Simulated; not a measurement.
All-electron atom: At55+ in [Ar] 3d10 4s2 (the NIST ground configuration).

All-electron calculation, scalar-relativistic Kohn-Sham, r2SCAN, spin-polarised, spherical densities, finite nucleus; meta-GGA in the generalised Kohn-Sham scheme; Fermi nuclear charge, rms radius 5.5391 fm. Program: a radial shooting solver on a logarithmic mesh with Libxc functionals.

Energy parts (eV):
| part | energy |
|---|---|
| total | -556872.70 |
| kinetic | 644160.29 |
| electron-nucleus | -1287654.80 |
| Hartree | 94497.89 |
| exchange-correlation | -7876.09 |

Orbitals (lengths in bohr, moments of r in powers of bohr):
orbital  occ.  eigenvalue (eV)       <r^4>  <1/r>
1s          2        -99154.11   2.955e-07  107.2
2s          2        -20555.97  0.00004155  25.29
2p          6        -17958.18  0.00003523  21.91
3s          2        -7229.925    0.001363  9.552
3p          6        -6482.177    0.001503  8.591
3d         10        -5783.991    0.001106  8.029
4s          2        -3558.450     0.01854  4.711

The highest occupied level is 4s at -3558.4 eV. The density falls to 0.001 e/bohr^3 at r = 0.77 bohr. Summed over all electrons, <r^2> = 0.7707 bohr^2, which gives a Langevin (diamagnetic) susceptibility term of -0.61 x 10^-6 cm^3/mol. For comparison, the ionisation energy in NIST's Atomic Spectra Database is 3573 eV (theoretical). In exact Kohn-Sham theory the highest level is minus the ionisation energy, but local and semilocal functionals leave it too shallow, through self-interaction and a potential that decays too fast; potentials with the right tail come closer.

Beside tabulated values, note that scalar-relativistic runs lack spin-orbit coupling.

Cost: the calculation behind this needed 0.11 s (wall time) on one thread (processor not recorded).
